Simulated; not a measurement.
A geometry optimisation was started from the structure below. Ta(O)F3 (intended: bonds Ta1–O2, Ta1–F3, Ta1–F4, Ta1–F5), every atom displaced at random, sigma 0.10 A.

```xyz
5

Ta     0.0588     0.1155    -0.0688
O      0.9722     0.6140    -1.3948
F      0.9836    -0.9206     1.1684
F     -1.2443    -1.0704    -0.5319
F     -0.7704     1.2614     0.8272
```
Charge 0, spin multiplicity 3.

The numbers are results of PBE0/def2-TZVP with def2 ECPs, unrestricted, not measurements.

After 12 energy evaluations the energy has fallen by 317.4 kJ/mol and the intended bonds are there. The end point (Cs): minimum.

Final geometry:
Distances (Å): Ta1–O2 1.945, Ta1–F3 1.871, Ta1–F4 1.864, Ta1–F5 1.864; angles (°): O2–Ta1–F3 140.2, O2–Ta1–F4 91.0, O2–Ta1–F5 91.0, F3–Ta1–F4 99.5, F3–Ta1–F5 99.5, F4–Ta1–F5 147.6.

At the end point <S²> = 2.00. Spin–orbit coupling is left out, which matters for heavy atoms. The multiplicity was held at 3; other spin states were not compared, and one may lie lower. Bonds are judged by distance (1.2 times the sum of covalent radii, 1.32 for bridging hydrogen, 1.5 where pieces are held stiffly; atoms across a flat four-ring of two O, N, S or halogen bridges, and doubly bridged s-block atoms, are not joined).
